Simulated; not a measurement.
# C2H6BN: which of these isomers lies lowest?

2 of its isomers, all singlets with charge 0: A = `[BH3-]C#[N+]C`; B = `CC1BN1`.

Shapes, held fixed at every level: PBE0-D4/def2-TZVP. Programs: an electronic-structure code.

Electronic energies in kJ/mol, without zero-point or thermal terms.

Question: From chemical knowledge, estimate the order of stability.

Answer: B < A in rising energy, over a span of 48 kJ/mol, by CCSD(T)/CBS estimate. All levels agree on that. The B − A difference spans -47.9 to -34.0 kJ/mol over the levels. The CBS estimate extrapolates MP2 from def2-TZVPP and def2-QZVPP and adds CCSD(T) − MP2 in the triple-zeta set, cores frozen.

```
               level                    kind  B − A
    SPW92/def2-TZVPP                     LDA  -47.9
r2SCAN-D4/def2-TZVPP                meta-GGA  -34.0
  PBE0-D4/def2-TZVPP           global hybrid  -47.6
  wB97M-V/def2-TZVPP  range-separated hybrid  -45.9
  CCSD(T)/def2-TZVPP   coupled cluster or CI  -39.1
     CCSD/def2-TZVPP   coupled cluster or CI  -42.1
CCSD(T)/CBS estimate   coupled cluster or CI  -47.5
```

Time and hardware: 12 of the runs behind this (inputs of 10 atoms) took 0.75 s to 2.2 min of wall time each (median 5.8 s), on 2 to 4 threads of Arm Neoverse V1. The hosts were shared, and the program was a development build.
